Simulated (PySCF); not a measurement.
ZnH, SMILES [ZnH+] (connectivity only; charge and spin as stated), charge +1, multiplicity 1. Heavy atoms are numbered as in [ZnH+:1]. Hydrogens are named by the atom that carries them.

Geometry: PBE0-D3(BJ)/def2-TZVPD. The multiplicity is an assumed one; other spin states were not compared.

Calculation: CAM-B3LYP/def2-TZVPD (PySCF).

Mulliken values depend strongly on the basis, most of all with diffuse functions as here. Atomic charges (e), one atom of each kind:

```json
[
 {"atom": "Zn1 (ZnH)", "meta-Löwdin": "1.06", "IAO": "1.13", "Mulliken": "0.70"},
 {"atom": "H on Zn1", "meta-Löwdin": "-0.06", "IAO": "-0.13", "Mulliken": "0.30"}
]
```
